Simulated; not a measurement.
Ring closure by c–h transfer

Start structure (CH5AlClNO, singlet), relaxed at PBE0-D4/def2-TZVP:

```csv
atom,x (Å),y (Å),z (Å)
Al1,-0.1408,-0.2959,1.1506
N2,1.3016,-1.2320,0.7995
O3,-0.9140,0.6646,0.0186
C4,-0.7407,1.0027,-1.3242
H5,0.1459,0.5342,-1.7706
Cl6,-0.9465,-0.3725,3.0738
H7,1.7720,-1.2697,-0.0890
H8,1.7720,-1.8106,1.4754
H9,-0.6352,2.0876,-1.4276
H10,-1.6143,0.6917,-1.9065
```

The step: CH₅AlClNO ([CH3][O][Al]([NH2])[Cl]) → CH₂AlClO ([Cl][Al]1[CH2][O]1) + NH₃ (still joined by a long Al–N bond); bonds formed: Al1–C4, N2–H5; bonds broken: C4–H5; bonds weakened to dative contacts: Al1–N2. Basis: def2-TZVPP and def2-QZVPP; cores frozen in the correlated methods. Extrapolation: Hartree–Fock as exp(−7.88 √X), correlation as X^−2.97. Energies below are by CCSD(T) at an estimated basis limit (MP2 extrapolated from triple and quadruple zeta, plus CCSD(T) − MP2 in triple zeta).

(1) What are the electronic barrier and the energy of the step, from the start structure to the end structure? (To be estimated.)

No T1 diagnostic of these runs exceeds 0.013.

## Answers

(1) By the calculation: Barrier 273.0 kJ/mol; step energy 172.0 kJ/mol (uphill); reverse barrier, their difference, 100.9 kJ/mol. Barrier and step energy count from the start structure, the reverse barrier from the end structure.

The saddle point: One imaginary mode of 1423i cm⁻¹.
```json
{"pair": "Al1–C4", "start (Å)": "2.86", "saddle (Å)": "2.00", "end (Å)": "1.88"}
{"pair": "N2–H5", "start (Å)": "3.33", "saddle (Å)": "1.27", "end (Å)": "1.02"}
{"pair": "Al1–N2", "start (Å)": "1.76", "saddle (Å)": "1.89", "end (Å)": "2.00"}
{"pair": "C4–H5", "start (Å)": "1.10", "saddle (Å)": "1.59", "end (Å)": "3.11"}
```

Zero-point energy (harmonic, PBE0-D4): ZPE is 182.3 kJ/mol at the start and 172.3 kJ/mol at the saddle, so the barrier goes from 273.0 to 262.9 kJ/mol.

Labels in which every atom is bracketed show which atoms are joined, not bond orders.

For scale, one of the runs: CCSD(T)/def2-TZVPP, 247 basis functions, launched by `dft run in.yaml --threads 4 --pin off --events-out ev --progress --plain --max-ram 9574MiB`. Hardware: 4 CPU threads of an Arm Neoverse V1, shared host. Wall time 2.6 min; peak host memory 5 GiB.
